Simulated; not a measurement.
CH6F2O2Si2, SMILES `O[SiH](O)C[SiH](F)F`. Total charge 0; spin multiplicity 1.

```tsv
atom	x (Å)	y (Å)	z (Å)
O1	-0.420	0.240	-2.512
Si2	-0.014	-0.501	-1.112
O3	-1.359	-1.256	-0.535
C4	0.571	0.845	0.036
Si5	0.164	0.531	1.801
F6	1.168	1.301	2.764
F7	0.360	-1.025	2.115
H8	-0.848	-0.290	-3.186
H9	1.057	-1.515	-1.306
H10	-1.225	-1.983	0.076
H11	1.653	0.970	-0.074
H12	0.101	1.788	-0.266
H13	-1.208	0.896	2.198
```

What are the harmonic wavenumbers in cm⁻¹ at PBE0-D4/def2-TZVP (finite differences of forces, unscaled)? (Estimate.)

The calculation gave: 35, 41, 85, 186, 206, 230, 259, 298, 336, 343, 363, 634, 659, 759, 774, 801, 827, 836, 847, 865, 884, 920, 929, 981, 1014, 1067, 1382, 2205, 2279, 3058, 3116, 3914, 3921.

Is this a minimum?

Yes, all 33 modes are real.

Give the ideal-gas thermochemistry at 298.15 K and 1 bar (rigid rotor, harmonic oscillator; point group C1, symmetry number 1).

Zero-point energy 209.7 kJ/mol; H(298) − E = 238.5 kJ/mol; entropy 418.7 J/(mol·K), of which translation 170.9, rotation 121.7, vibration 126.1; G(298) − E = 113.6 kJ/mol. Modes under 100 cm⁻¹ are hindered rotations or soft bends, so the harmonic entropy is rough.

Wall times of runs on this molecule (13 atoms): PBE0-D4/def2-TZVP relaxation, 62 s; PBE0-D4/def2-TZVP vibrational analysis, 3.9 min. They ran on one NVIDIA H100 GPU, with 2 threads (processor not recorded). Some GPUs were shared with other jobs. The program was a development build.
